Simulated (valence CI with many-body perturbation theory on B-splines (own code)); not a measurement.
## Lv XII: key properties

Level of theory: relativistic CI+MBPT: five valence electrons over a frozen Dirac-Fock core [Rn] 5f14, radial functions for each j: 7 s, 7 p, 8 d, 6 f, 4 g, 1 h, with the one-electron correlation potential Σ1 (screened to all orders), the two-electron term Σ2, the three-electron term Σ3, Breit, model QED; selected single and double excitations, second order for the rest, scaled by the run's own slope (own B-spline code, finite nucleus).

No measured levels were compared; by estimate terms of the open shell hold to 2 to 4 % of their energy, and close levels can change places. Among the levels kept, up to 1200 cm⁻¹ of a level comes from second order outside the variational space, and about a tenth of that is noise between levels of different J, which matters for small intervals. Excitations out of the core, of the other parity, are not computed and may begin above about 45.6 eV (a cautious bound); beyond it only levels of the ground parity were kept, without lifetimes. The start configuration was taken from a lighter ion of the sequence.

Levels are named by their leading jj configuration (3d3/2^4 stands for four electrons in 3d with j = 3/2), which in mixed levels can hold well under half, so a name can repeat and another be missing.

Rates and lifetimes use the calculated energies. Strong lines usually hold to 10 to 20 %, long lifetimes can be off by a factor of two.

(1) What is the ground level?

(2) Name the longest-lived excited levels whose lifetime is computed, and their main decay.

(3) What is the ionisation energy?

(4) Among levels below 367760 cm⁻¹, which E1 lines absorb most strongly from the ground level?

(5) Where does the other parity begin?

(6) How well does LS coupling describe the low levels?

## Answers

(1) (6d3/2^4 6d5/2) J=5/2, composition 27 % 6d⁵ ⁴P + 22 % 6d⁵ ²D + 15 % 6d⁵ ²F, g = 1.341.

(2) (6d3/2^3 6d5/2^2) J=9/2 at 63660 cm⁻¹ lives 87.7 ms, mostly by E2 to (6d3/2^4 6d5/2) J=5/2; (6d3/2^3 6d5/2^2) J=1/2 at 67791 cm⁻¹ lives 33.4 ms, mostly by M1 to (6d3/2^3 6d5/2^2) J=3/2; (6d3/2^3 6d5/2^2) J=7/2 at 71993 cm⁻¹ lives 13.7 ms, mostly by M1 to (6d3/2^4 6d5/2) J=5/2. The lifetime of (6d3/2^3 6d5/2^2) J=11/2 is too uncertain to give, and may be longer.

(3) 179.34 eV.

(4) to (6d3/2^3 6d5/2 7p1/2) J=5/2 at 28.29 nm, f = 0.245; to (6d3/2^3 6d5/2 7p1/2) J=7/2 at 28.54 nm, f = 0.231; to (6d3/2^3 6d5/2 7p1/2) J=3/2 at 29.03 nm, f = 0.105.

(5) At (6d3/2^4 7p1/2) J=1/2, 277630 cm⁻¹.

(6) Among the lowest 20 levels the leading LS term, summed over configurations, holds 48 % on average. For single configurations the figures are 47 % in LS and 94 % in jj coupling. Terms mix most in the J = 5/2 level at 0 cm⁻¹, where the leading one holds 27 %.

Run time: the run behind this needed 19 min of wall time on one thread of Intel Xeon at 2.3 GHz. The host was shared with other jobs, which can slow a run.
